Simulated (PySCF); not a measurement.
## A series of related molecules

Theory: PySCF, GIAO CAM-B3LYP/pcSseg-1 magnetisability, rotational g tensor and spin-rotation constants, non-relativistic, gas phase. Geometry: GFN2-xTB.

Each molecule in one low-energy conformer. The parent is N#C[Se]C=C=O.

The calculation is non-relativistic, which matters for the atoms heavier than Zn.

Task: Order by isotropic susceptibility, lowest first.
A. N#C[Se]C=C=O
B. COC(=C=O)[Se]C#N
C. CCC(=C=O)[Se]C#N
D. C=CC(=C=O)[Se]C#N
E. CC(=C=O)[Se]C#N

Result: C (-84), D (-77), B (-74), E (-73), A (-62).

All values:
| molecule | change | χ, cgs (10⁻⁶ cm³/mol) | magnetisability anisotropy (10⁻³⁰ J/T²) |
| --- | --- | --- | --- |
| N#C[Se]C=C=O | base | -61.6 | 213 |
| CCC(=C=O)[Se]C#N | H on C replaced by C2H5 | -83.6 | 197 |
| C=CC(=C=O)[Se]C#N | H on C replaced by vinyl | -76.7 | 317 |
| CC(=C=O)[Se]C#N | H on C replaced by CH3 | -72.6 | 143 |
| COC(=C=O)[Se]C#N | H on C replaced by OCH3 | -73.7 | 194 |

Time and hardware: 5 timed runs behind this (inputs of 7 to 13 atoms) took 17 to 47 s of wall time each (median 40 s), on one thread of Arm Neoverse V1 or Intel Xeon Platinum 8375C. The hosts were shared, so the times are rough.
